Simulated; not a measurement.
Values are calculated unless marked as measured or tabulated.
Valence configurations of neutral flerovium (all share [Rn]). Code: a radial shooting solver on a logarithmic mesh with Libxc functionals. Model: scalar-relativistic Kohn-Sham, PBE, spin-polarised, spherical densities, finite nucleus; open shells are filled with parallel spins first (spin-orbit coupling, left out, can overturn this in heavy ions); Fermi nuclear charge, rms radius 6.1 fm (estimated from 0.836 A^(1/3) + 0.57 fm). Energies are relative to 5f14 6d10 7s2 7p2; eigenvalues in eV for spin up.

valence                E (eV)  moment (Bohr magnetons)    e(5f)    e(6d)   e(7p)    e(7s)
5f14 6d10 7s2 7p2       0.000                        2  -98.348  -17.153  -3.628  -15.703
5f14 6d10 7s1.5 7p2.5   5.640                        3  -99.429  -18.211  -4.166  -16.632
5f14 6d9.5 7s2 7p2.5    6.860                        3  -100.60  -18.949  -4.216  -16.933
5f14 6d10 7s1 7p3      11.203                        4  -100.45  -19.211  -4.662  -17.502
5f14 6d9 7s2 7p3       14.133                        4  -102.83  -20.707  -4.776  -18.115
5f14 6d10 7p4          25.890                        2  -102.92  -21.141  -5.254        -
5f13 6d10 7s2 7p3      99.689                        4  -110.31  -21.777  -4.784  -18.314
5f13 6d10 7p5          129.58                        2  -114.89  -25.644  -5.962        -
5f12 6d10 7s2 7p4      210.99                        4  -122.69  -26.609  -5.636  -20.747
5f12 6d9.5 7s2 7p4.5   222.02                        4  -125.08  -28.435  -6.018  -21.807

A standard periodic table (an extrapolation for this element) lists [Rn] 5f14 6d10 7s2 7p2 as the ground configuration; this level of theory agrees among the configurations tried. The energies are those of spherical high-spin densities, not of single terms.

Cost: 10 timed runs behind this took 0.37 to 0.41 s of wall time each (median 0.4 s), on one thread (processor not recorded).
